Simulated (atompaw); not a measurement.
## Before and after: PAW (atompaw) potential for neptunium

neptunium, PAW, made with atompaw 4.2.0.5 (LDA (PW92), scalar-relativistic). Core [Xe] 4f14 5d10, reference 5f3 6s2 6p6 6d2 7s2 7p0. Waves: 6s (bound): rc 1.60 bohr; 7s (bound): rc 3.00 bohr; 6p (bound): rc 3.00 bohr; 7p (bound, empty): rc 3.00 bohr; 6d (bound): rc 3.00 bohr; 6d channel at 0.35 Ry: rc 3.00 bohr; 5f (bound): rc 3.00 bohr; 5f channel at -0.15 Ry: rc 3.00 bohr. Local part: bessel scheme, radius 2.05 bohr. Core correction: smooth core density matched at 1.60 bohr. Augmentation charge: besselshape compensation charge, radius 2.75 bohr; PAW radius 3.00 bohr; waves and projectors: custom polynom2 7 10 vanderbiltortho.

All-electron outer shells of the reference configuration (LDA (PW92), scalar-relativistic, ld1.x):

```csv
shell,level (eV),outermost node (bohr),outermost maximum (bohr)
5p,-222.01,0.40,0.69
5d,-109.12,0.42,0.78
6s,-53.11,0.76,1.31
6p,-26.29,0.86,1.56
5f,-7.64,0.43,1.00
7s,-4.85,1.69,3.29
6d,-3.21,1.04,2.26
7p,-1.30,2.12,4.68
```

Change: local potential troulliermartins scheme with l = 4 at 1 Ry, radius 2.05 bohr.

Cutoffs: the cutoffs (Ry, on a coarse ladder) from which the occupation-weighted sum of valence levels, in a spherical-Bessel basis at the reference potential, stays within 10 and 1 mRy of its value at 400 Ry; they do not see the model core or the augmentation charge, which bear on the density cutoff.

Question: What does the change do?

Answer: The potential gets neither clearly harder nor softer (25 Ry and 50 Ry → 25 Ry and 50 Ry); the bound ghosts move from s to p, s; the range in which the s phases agree widens (upper end -0.1 → 2.6); the range in which the p phases agree narrows (upper end 4.5 → 0.8). A state that the projectors do not describe sees the local part alone, so a deeper or shallower local part can create or remove a ghost.

| quantity | base | changed |
| --- | --- | --- |
| cutoff, loose | 25 Ry | 25 Ry |
| cutoff, tight | 50 Ry | 50 Ry |
| loose cutoff by channel (10 mRy a level) | s 18 Ry, p 10 Ry, d 10 Ry, f 12 Ry | s 15 Ry, p 10 Ry, d 10 Ry, f 12 Ry |
| bound ghosts | s | s, p |
| s: phases at 3.02 bohr within 0.05 rad from the reference energy up to (Ry; the scan ends near 5) | -0.1 | 2.6 |
| p: phases at 3.02 bohr within 0.05 rad from the reference energy up to (Ry; the scan ends near 5) | 4.5 | 0.8 |
| d: phases at 3.02 bohr within 0.05 rad from the reference energy up to (Ry; the scan ends near 5) | to the end of the scan | 1.9 |
| f: phases at 3.02 bohr within 0.05 rad from the reference energy up to (Ry; the scan ends near 5) | 1.0 | 1.1 |
| lowest overlap eigenvalue by channel | s 0.37, p 0.80, d 0.88, f 1.00 | s 0.33, p 0.80, d 0.89, f 1.00 |

 A true bound ghost makes a file unfit for plane-wave use even where its test errors are small: the radial tests pick states by their node count and pass the ghost by. The cutoffs see the waves, projectors and local potential, not the compensation charge or the core.

Of two timed runs behind this, the shorter took 27 s of wall time and the longer 28 s, on one thread (processor not recorded).
